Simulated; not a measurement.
Reaction (redistribution): `[CH3][SnH2][SiH2]F` + `[AlH2][O]C=S` → `F[SiH2]C=S` + `[CH3][SnH2][O][AlH2]`

Program: an electronic-structure code. Geometries: PBE0-D4/def2-TZVP. ΔE: electronic, gas phase. CCSD(T)/CBS adds triple-zeta CCSD(T) − MP2 to the extrapolated MP2 energy (def2 sets, frozen cores). DFT in def2-TZVPP. B3LYP here is the variant with VWN-RPA as its local correlation; programs differ in this. def2 core potentials past Kr. For Sn outer-core shells are correlated without core-valence functions, which leaves a few kJ/mol of doubt a bond. One conformer a species, not always the lowest.

`[CH3][SnH2][SiH2]F`:

Cartesian coordinates in Å:
```
C -0.985 0.287 -1.653
Sn 0.473 -0.706 -0.435
Si 0.518 0.290 1.934
F 0.832 1.865 1.831
H -0.975 -0.135 -2.658
H -0.756 1.351 -1.710
H -1.978 0.160 -1.222
H 0.089 -2.373 -0.334
H 2.015 -0.568 -1.164
H 1.565 -0.319 2.795
H -0.797 0.148 2.616
```

`[AlH2][O]C=S`:

Z-matrix (Å, degrees):
```
Al
O 1 1.725
H 1 1.577 2 116.7
H 1 1.569 2 114.9 3 -180.0
C 2 1.319 1 132.6 3 -0.0
S 5 1.612 2 125.1 1 180.0
H 5 1.097 2 114.2 1 0.0
```

`F[SiH2]C=S`:

Z-matrix (Å, degrees):
```
Si
C 1 1.872
F 1 1.601 2 110.5
H 1 1.479 2 108.9 3 118.9
H 1 1.479 2 108.9 3 -118.9
S 2 1.611 1 115.8 3 -179.8
H 2 1.093 1 123.7 3 0.2
```

`[CH3][SnH2][O][AlH2]`:

Z-matrix (Å, degrees):
```
C
Sn 1 2.132
H 1 1.091 2 110.4
H 1 1.090 2 109.6 3 120.2
H 1 1.090 2 109.7 3 -120.2
O 2 1.956 1 107.2 3 -178.5
H 2 1.709 1 113.1 3 65.9
H 2 1.710 1 113.1 3 -62.5
Al 6 1.677 2 148.1 1 9.9
H 9 1.589 6 119.4 2 -0.2
H 9 1.583 6 118.6 2 179.9
```

**Question.** Is it downhill or uphill in electronic energy at CCSD(T)/CBS, and by how much? (Best estimate.)

**Answer.** The calculation gave: Downhill: ΔE = -53.9 kJ/mol.

**Question.** What do these levels give: PBE-D4, PBE0-D4, B3LYP-D4, ωB97X-V, ωB97M-V, B3LYP, CCSD/def2-TZVPP, CCSD(T)/def2-TZVPP, HF/def2-QZVPP, HF/CBS(def2), MP2/CBS(def2), CCSD/CBS(def2)? (Estimate.)

**Answer.** Computed: PBE-D4 -16.5, PBE0-D4 -20.9, B3LYP-D4 -33.3, ωB97X-V -38.1, ωB97M-V -41.1, B3LYP -31.2, CCSD/def2-TZVPP -51.2, CCSD(T)/def2-TZVPP -50.8, HF/def2-QZVPP -49.7, HF/CBS(def2) -50.0, MP2/CBS(def2) -57.2, CCSD/CBS(def2) -54.3 kJ/mol.

Largest T1 diagnostic among the species: 0.018.

In def2-TZVPP, CCSD(T) changes the Hartree–Fock value by −3.4 kJ/mol (the triples alone add +0.4 kJ/mol) and MP2 changes it by −6.6 kJ/mol. From PBE to PBE0 (25 % exact exchange), in def2-TZVPP and without D4, ΔE moves by −4.7 kJ/mol.

Wall-clock times of runs on species here (7 to 11 atoms): PBE-D4/def2-TZVPP single point (4 runs), 0.95 to 2.6 s each; B3LYP-D4/def2-TZVPP single point (4 runs), 1.6 to 5.5 s each; wB97X-V/def2-TZVPP single point (4 runs), 2.6 to 8.5 s each; wB97M-V/def2-TZVPP single point (4 runs), 3.5 to 12 s each; PBE0-D4/def2-TZVP relaxation (4 runs), 11 to 37 s each; CCSD(T)/def2-TZVPP single point (4 runs), 13 s to 3.8 min each. They ran on 2 to 4 threads of various AMD EPYC and Arm Neoverse processors. The hosts were shared with other jobs. The program was a development build.
